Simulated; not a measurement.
The numbers below are computed, except where a source is named.
All-electron atom: Cn in [Hg] 5f14 6p5.75 6d10 7s2 7p0.25 (fractional occupations, a model configuration). Code: a radial shooting solver on a logarithmic mesh with Libxc functionals. Model: scalar-relativistic Kohn-Sham, r2SCAN, spin-polarised, spherical densities, finite nucleus; open shells are filled with parallel spins first (spin-orbit coupling, left out, can overturn this in heavy ions); meta-GGA in the generalised Kohn-Sham scheme; Fermi nuclear charge, rms radius 6.07 fm (estimated from 0.836 A^(1/3) + 0.57 fm).

Unscreened Slater integrals over Kohn-Sham orbitals (cm^-1). They are taken over the spin-up orbitals.

integral    value
F0(7p,7p)   41782
F2(7p,7p)   20622
F0(7p,6d)   54985
F2(7p,6d)   15144
G1(7p,6d)  7377.6
G3(7p,6d)  5428.4
F0(7p,7s)   52780
G1(7p,7s)   20770
F0(7p,6p)   56431
F2(7p,6p)  9452.7
G0(7p,6p)  1262.3
G2(7p,6p)  1729.8
F0(6d,6d)  115750
F2(6d,6d)   60641
F4(6d,6d)   40349
F0(6d,7s)   93176
G2(6d,7s)   32238
F0(6d,6p)  134490
F2(6d,6p)   65074
G1(6d,6p)   72723
G3(6d,6p)   45717
F0(7s,7s)   82099
F0(7s,6p)  100690
G1(7s,6p)   11143
F0(6p,6p)  169010
F2(6p,6p)   92527

Derived for the open shells (J is the average intra-shell exchange parameter used in DFT+U). 6p: J = F2/5 = 18510 cm^-1. 7p: J = F2/5 = 4124 cm^-1.

Run time: the calculation behind this took 0.46 s of wall time on one thread (processor not recorded).
